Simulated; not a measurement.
Np4+, configuration [Rn] 5f3 (the NIST ground configuration). Calculated with a radial shooting solver on a logarithmic mesh with Libxc functionals: non-relativistic Kohn-Sham, LB94 model potential, spin-polarised, spherical densities, point nucleus; open shells are filled with parallel spins first (spin-orbit coupling, left out, can overturn this in heavy ions); relativity is left out, which matters for an element this heavy.

Unscreened Slater integrals over Kohn-Sham orbitals (hartree). They are taken over the spin-up orbitals. Empty in this configuration: 6d.

F0(5f,5f): 0.78115
F2(5f,5f): 0.39644
F4(5f,5f): 0.26118
F6(5f,5f): 0.19253
F0(5f,6p): 0.58936
F2(5f,6p): 0.25062
G2(5f,6p): 0.14106
G4(5f,6p): 0.10888
F0(5f,6s): 0.63259
G3(5f,6s): 0.15307
F0(5f,5d): 0.88695
F2(5f,5d): 0.43634
F4(5f,5d): 0.28542
G1(5f,5d): 0.52862
G3(5f,5d): 0.32876
G5(5f,5d): 0.23529
F0(5f,6d): 0.48714
F2(5f,6d): 0.16959
F4(5f,6d): 0.091098
G1(5f,6d): 0.079935
G3(5f,6d): 0.066432
G5(5f,6d): 0.052069
F0(6p,6p): 0.51201
F2(6p,6p): 0.28161
F0(6p,6s): 0.53548
G1(6p,6s): 0.36919
F0(6p,5d): 0.62464
F2(6p,5d): 0.20437
G1(6p,5d): 0.053747
G3(6p,5d): 0.053906
F0(6p,6d): 0.44567
F2(6p,6d): 0.23129
G1(6p,6d): 0.27272
G3(6p,6d): 0.17296
F0(6s,6s): 0.56384
F0(6s,5d): 0.67721
G2(6s,5d): 0.075701
F0(6s,6d): 0.45890
G2(6s,6d): 0.18740
F0(5d,5d): 1.0522
F2(5d,5d): 0.55949
F4(5d,5d): 0.38200
F0(5d,6d): 0.50661
F2(5d,6d): 0.12764
F4(5d,6d): 0.057297
G0(5d,6d): 0.023577
G2(5d,6d): 0.031119
G4(5d,6d): 0.026915
F0(6d,6d): 0.40387
F2(6d,6d): 0.22176
F4(6d,6d): 0.15138

Derived for the open shells (J is the average intra-shell exchange parameter used in DFT+U). 5f: F4/F2 = 0.659, F6/F2 = 0.486, J = (286 F2 + 195 F4 + 250 F6)/6435 = 0.03301 hartree.

Time and hardware: the run behind this needed 0.58 s (wall time) on one thread (processor not recorded).
